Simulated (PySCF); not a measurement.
H$_{2}$O$_{2}$Zn, charge +1, doublet, at a GFN2-xTB geometry (such geometries of metal compounds can be far from the true shape) (a state made from the parent by changing its charge; the spin is typed, not shown lowest); PySCF with B3LYP/def2-SVP.

A correct input:

The PySCF input:
```python
from pyscf import gto, scf, dft

mol = gto.M(
    atom='''
Zn   -0.000028    0.184102    0.034168
O     1.253567   -0.164068   -1.100299
H     1.916814    0.381806   -1.565116
O    -1.253460   -0.548318    0.968087
H    -1.916841   -0.205776    1.597785
''',
    basis='def2-svp',
    charge=1,
    spin=1,
    verbose=4,
)

mf = dft.UKS(mol)
mf.xc = 'b3lyp'
mf.kernel()
mf.analyze()
```

It converges to -1930.36129 Eh.

Edit:
```diff
 mf = dft.UKS(mol)
-mf.xc = 'b3lyp'
+mf.functional = 'b3lyp'
 mf.kernel()
```

Q: Predict the outcome of the edited job.

A: The functional was set on a name that is no attribute, so the default LDA ran. The run doesn't converge: `SCF not converged.`.

Edit:
```diff
     atom='''
-Zn   -0.000028    0.184102    0.034168
-O     1.253567   -0.164068   -1.100299
-H     1.916814    0.381806   -1.565116
-O    -1.253460   -0.548318    0.968087
-H    -1.916841   -0.205776    1.597785
+Zn   -0.00002765    0.18410192    0.03416767
+O     1.25356735   -0.16406762   -1.10029929
+H     1.91681448    0.38180558   -1.56511562
+O    -1.25346034   -0.54831822    0.96808683
+H    -1.45247451   -0.44555568    1.15699630
 ''',
```

Q: Predict the outcome of the edited job.

A: Atom 5 was placed far too close to atom 4. The run ends without an error, but with the wrong result: -1926.36117 Eh against -1930.36129 Eh for the correct input (4.00 Eh). Signs: nuclear repulsion 193.13 Eh in place of 180.98 Eh.

Edit:
```diff
     charge=1,
-    spin=1,
+    spin=3,
 )
```

Q: What does the program do after this edit?

A: The spin was typed as 3, another state of the same parity. The run ends without an error, but with the wrong result: -1930.13269 Eh against -1930.36129 Eh for the correct input (143.4 kcal/mol). Signs: electrons (alpha, beta) 25, 22 in place of 24, 23; <S^2> 3.76 in place of 0.76.

Edit:
```diff
     basis='def2-svp',
-    charge=1,
     spin=1,
```

Q: Predict the outcome of the edited job.

A: The charge was left out. The program stops before any SCF cycle: `RuntimeError: Electron number 48 and spin 1 are not consistent`.
